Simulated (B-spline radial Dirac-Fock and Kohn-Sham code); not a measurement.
Model: multi-electron Dirac-Fock with separately optimised hole states, Breit and Lamb-shift corrections added in first order. Program: a radial atomic solver. Electron correlation is not included.

Question: Identify the element and charge state from the binding energies below (tabulated ground configuration; the least bound level is included).

```
level  binding energy (eV)
   L2              11756.7
   M1               3620.2
   M2               3383.5
   M3               3124.7
   N2               1349.5
   N3               1277.5
 N4,5               1102.9
```

Answer: Hf²⁸⁺: Z = 72 with 44 electrons, [Kr] 4d8.

Question: Identify the element and charge state from the binding energies below (tabulated ground configuration; the least bound level is included).

```
level  binding energy (eV)
    K             121188.0
   L1              30261.5
 L2,3              27517.0
```

Answer: Th⁸⁵⁺: Z = 90 with 5 electrons, [He] 2s2 2p1. The hydrogen-like estimate √(E/Ry) = 94.4 for the K level lies 4.4 above Z (screening lowers it, relativity raises it); the outermost level, at 27517.0 eV, fixes the charge.

Values without a named source are computed, but for edge energies of neutral atoms, which are taken from tables.
